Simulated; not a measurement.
The mendelevium ion Md+, configuration [Rn] 5f13 7s1 (the NIST ground configuration).

Method: Dirac Kohn-Sham, LDA (Slater exchange, Perdew-Wang correlation), spin-unpolarised, spherical densities, point nucleus; open shells are shared between the two j in proportion to 2j + 1; computed with a radial shooting solver on a logarithmic mesh with Libxc functionals.

Energy parts (hartree):
| part | energy |
|---|---|
| total | -35840.2918 |
| kinetic | 46842.1778 |
| electron-nucleus | -95289.3654 |
| Hartree | 13161.9103 |
| exchange-correlation | -555.0144 |

Orbitals (lengths in bohr, moments of r in powers of bohr):
\begin{tabular}{lrrr}
orbital & occ. & eigenvalue (hartree) & <r^4> \\ \hline
1s1/2 & 2 & -5370.672 & 1.163e-07 \\
2s1/2 & 2 & -1040.661 & 0.00001499 \\
2p1/2 & 2 & -1005.939 & 8.323e-06 \\
2p3/2 & 4 & -779.4273 & 0.00001882 \\
3s1/2 & 2 & -270.2890 & 0.0005339 \\
3p1/2 & 2 & -254.6079 & 0.0004452 \\
3p3/2 & 4 & -201.1434 & 0.0008040 \\
3d3/2 & 4 & -177.4452 & 0.0004960 \\
3d5/2 & 6 & -167.2707 & 0.0005828 \\
4s1/2 & 2 & -72.51897 & 0.01037 \\
4p1/2 & 2 & -65.29158 & 0.01033 \\
4p3/2 & 4 & -50.70279 & 0.01742 \\
4d3/2 & 4 & -39.57319 & 0.01730 \\
4d5/2 & 6 & -37.00442 & 0.01982 \\
4f5/2 & 6 & -22.32195 & 0.01818 \\
4f7/2 & 8 & -21.60391 & 0.01938 \\
5s1/2 & 2 & -16.90182 & 0.1667 \\
5p1/2 & 2 & -13.90790 & 0.1921 \\
5p3/2 & 4 & -10.07256 & 0.3302 \\
5d3/2 & 4 & -5.76794 & 0.5047 \\
5d5/2 & 6 & -5.20487 & 0.5917 \\
6s1/2 & 2 & -2.53360 & 4.161 \\
6p1/2 & 2 & -1.64653 & 6.866 \\
6p3/2 & 4 & -1.07062 & 15.49 \\
5f5/2 & 5.57143 & -0.49946 & 4.711 \\
5f7/2 & 7.42857 & -0.42050 & 6.049 \\
7s1/2 & 1 & -0.36807 & 256.5 \\
\end{tabular}

The highest occupied level is 7s1/2 at -10.016 eV. For comparison, the ionisation energy in NIST's Atomic Spectra Database is 12.4 eV (semi-empirical). In exact Kohn-Sham theory the highest level is minus the ionisation energy, but local and semilocal functionals leave it too shallow, through self-interaction and a potential that decays too fast; potentials with the right tail come closer.

Beside tabulated values, note that spin-unpolarised runs miss the spin-polarisation part of the exchange energy of open shells.

The run behind this needed 0.19 s of wall time on one thread (processor not recorded).
